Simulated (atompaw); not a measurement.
**Pseudopotential generation for Zr: PAW (atompaw), PBE, scalar-relativistic.**

```
Element                 : zirconium (Zr)
Generator               : atompaw 4.2.0.5
Type                    : PAW
Functional              : PBE
Relativity              : scalar-relativistic
Frozen core             : [Kr]
Valence charge          : 4
Reference configuration : 4d2 5s1.5 5p0 (charge +0.5)
Partial waves           : 5s (bound): rc 3.22 bohr; 5s channel at 1.55 Ry: rc 3.22 bohr; 5p (bound, empty): rc 3.22 bohr; 5p channel at 1 Ry: rc 3.22 bohr; 4d (bound): rc 1.98 bohr; 4d channel at -0.15 Ry: rc 1.98 bohr
Local potential         : bessel scheme, radius 3.16 bohr
Core correction         : smooth core density matched at 2.52 bohr
Augmentation charge     : sinc compensation charge, radius 2.42 bohr; PAW radius 3.22 bohr; waves and projectors: custom rrkj gramschmidtortho
```

All-electron outer shells of the reference configuration (PBE, scalar-relativistic, ld1.x):

```json
{"shell": "4p", "level (eV)": "-35.65", "outermost node (bohr)": "0.56", "outermost maximum (bohr)": "1.17"}
{"shell": "5s", "level (eV)": "-7.11", "outermost node (bohr)": "1.46", "outermost maximum (bohr)": "3.08"}
{"shell": "4d", "level (eV)": "-6.66", "outermost node (bohr)": "0.58", "outermost maximum (bohr)": "1.59"}
{"shell": "5p", "level (eV)": "-3.77", "outermost node (bohr)": "1.69", "outermost maximum (bohr)": "3.90"}
```

Q: Estimate the cutoffs (Ry, on a coarse ladder) from which the occupation-weighted sum of valence levels, in a spherical-Bessel basis at the reference potential, stays within 10 and 1 mRy of its value at 400 Ry.

A: 21 Ry and 30 Ry.

Q: What does a ghost test show?

A: No extra level below or beside the all-electron valence levels (s, p, d, f tested).

Q: Is the overlap operator S = 1 + Σ q|β⟩⟨β| positive definite (Bessel basis up to 400 Ry)?

A: Yes: its lowest eigenvalue is 0.59 (p channel).

Q: Which valence shell sets the plane-wave cutoff?

A: 4d: its level needs 25 Ry to come within 1 mRy, against 6 Ry for 5s.

The atompaw run behind this took 4.8 s on one thread (processor not recorded).
